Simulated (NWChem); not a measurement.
```
               SMILES     formula       geometry optimised at
-  ------------------  ----------  --------------------------
A  O[Si]([SeH])(Cl)Cl  SiH2SeOCl2  B3LYP/6-31G* (spherical d)
B     O1C(=O)O[SiH]1F     CHFO3Si         PBE-D3(BJ)/def2-SVP
C     [NH2][AlH][NH2]      AlN2H5               PBE0/def2-SVP
D        CO[Si@H](N)O    CH7NO2Si         PBE-D3(BJ)/def2-SVP
```

**Question.** Rank by dipole moment, lowest first, as NWChem gives it at LDA (Slater exchange, PW92)/6-31G*. Flexible species stand in one conformer each, which need not be the lowest.

**Answer.** D (1.24 D), C (1.56 D), A (2.52 D), B (3.64 D)
